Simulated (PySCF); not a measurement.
These compounds are isomers of formula C₆H₈O.

A. SMILES C=CC1=C(CO)C1
B. `C=C(C=O)/C=C/C`
C. `C=CC(C=C)C=O`

Spectrum 1. 1H NMR (400 MHz, computed): δ 10.30 (d, 1H), 6.29 (m, 2H), 5.41 (m, 2H), 5.36 (m, 2H), 3.73 (m, 1H). 13C{1H} NMR (computed): δ 205.9 (CH), 145.6 (CH), 121.9 (CH2), 72.5 (CH).

Spectrum 2. 1H NMR (400 MHz, computed): δ 10.26 (s, 1H), 6.60 (m, 1H), 6.58 (m, 1H), 6.45 (br s, 1H), 5.56 (br s, 1H), 2.07 (d, 3H). 13C{1H} NMR (computed): δ 195.0 (CH), 146.6 (C), 137.1 (CH), 135.6 (CH), 133.3 (CH2), 23.3 (CH3).

Spectrum 3. 1H NMR (400 MHz, computed): δ 7.02 (m, 1H), 5.95 (m, 1H), 5.84 (m, 1H), 5.17 (s, 2H), 1.08 (s, 2H), 0.71 (br s, 1H). 13C{1H} NMR (computed): δ 130.9 (CH2), 130.6 (CH), 125.9 (C), 114.6 (C), 62.6 (CH2), 7.9 (CH2).

PySCF calculation with shielding tensors at PBE0/pcSseg-1 (GIAO) and geometry from GFN2-xTB; one averaged value for each set of equivalent atoms, non-relativistic Hamiltonian, gas phase, a single conformation.

Scale: 1H (31.72 ppm) and 13C (186.93 ppm) against TMS (reference shieldings calculated alike). Where no couplings were computed, multiplicities follow the n + 1 count of equivalent neighbours, and m marks all less simple cases (inequivalent or close neighbours, rings, F or P nearby). Shifts are as computed. Against solution values, carbons near 30 ppm lie about +3 ppm off and those near 130 ppm about +5 ppm (rms about the fit 2.1 ppm; single classes can miss by 10 ppm). Of 1328 compounds with measured shifts, 309 miss one by over three times the rms of a fit or turn the order of signals round; such compounds aren't used in these exercises. Signals without a measured value on file couldn't be tested in this way; 1H shifts scatter by 0.2 ppm about their fit, and single ones miss by 0.5 ppm. OH and NH positions are gas-phase values without hydrogen bonding to other molecules.

**Question.** Match each spectrum to its structure.

**Answer.** 1–C, 2–B, 3–A.

- Spectrum 1 (C): 4 13C signals; δC 205.9 is an aldehyde carbonyl carbon; δC 145.6 is an alkene CH.
- Spectrum 2 (B): 6 13C signals; δC 195.0 is an aldehyde carbonyl carbon; δC 146.6 is an α carbon of a C=C–C=O unit.
- Spectrum 3 (A): 6 13C signals; δC 130.9 is a terminal =CH2 carbon; δC 130.6 is an alkene CH.

Run times: 3 timed runs behind this (PBE0/pcSseg-1 NMR shielding; inputs of 15 atoms) took 25 to 26 s of wall time each, on one thread of Arm Neoverse N1 or Arm Neoverse V1. The hosts were shared, so the times are rough.
